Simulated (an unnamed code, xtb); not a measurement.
One start, two levels: ClH5O2Si2 (intended: SMILES O[Si](O)([SiH3])Cl), H7 moved onto Si4.

```xyz
10

O      0.9294    -0.1819     1.9301
Si     0.0890    -0.7757     0.5565
O     -1.4149    -1.4416     1.0483
Si    -0.2667     0.8972    -0.8814
Cl     1.2398    -2.2562    -0.3752
H      0.3142     0.4807     2.3340
H      0.1419    -0.5072    -1.0281
H     -0.9878     0.3842    -2.0555
H      1.0245     1.4602    -1.3027
H     -1.0694     1.9402    -0.2260
```
Charge 0, spin multiplicity 1.

With GFN2-xTB in xtb 6.7.1 the first stationary point (minimum of the loosely bound pieces) lies 426.1 kJ/mol below the start; it ends as a complex of ClHO2Si + H4Si (closest contact Si2···H7 3.0 Å), SMILES O=[Si](O)Cl.[SiH4]; point group C1.

What does PBE0/def2-TZVP, restricted (unnamed code) give from the same start?

A different structure: the first stationary point (very flat minimum (lowest mode 19 cm⁻¹; its symmetry is not resolved)) lies 613.1 kJ/mol below the start; it rearranges (relative to the intended structure: lost Si2–Si4, O3–H7; formed Si2–H7, O3–Si4), SMILES O[Si@@H](Cl)O[SiH3]; point group C1.
Bond lengths (Å): O1–Si2 1.623, O1–H6 0.959, Si2–O3 1.615, Si2–Cl5 2.056, Si2–H7 1.468, O3–Si4 1.641, Si4–H8 1.484, Si4–H9 1.484, Si4–H10 1.482; angles (°): Si2–O1–H6 119.3, O1–Si2–O3 111.6, O1–Si2–Cl5 110.3, O1–Si2–H7 106.7, O3–Si2–Cl5 107.8, O3–Si2–H7 111.3, Cl5–Si2–H7 109.1, Si2–O3–Si4 150.0, O3–Si4–H8 110.1, O3–Si4–H9 109.7, O3–Si4–H10 107.7, H8–Si4–H9 109.6, H8–Si4–H10 109.9, H9–Si4–H10 109.8. GFN2-xTB: Distances between the pieces and their soft modes are only loosely converged.
PBE0: The intended structure (SMILES O[Si](O)([SiH3])Cl) lies 95.5 kJ/mol higher at this level. Bonds are judged by distance (1.2 times the sum of covalent radii, 1.32 for bridging hydrogen, 1.5 where pieces are held stiffly; atoms across a flat four-ring of two O, N, S or halogen bridges, and doubly bridged s-block atoms, are not joined).
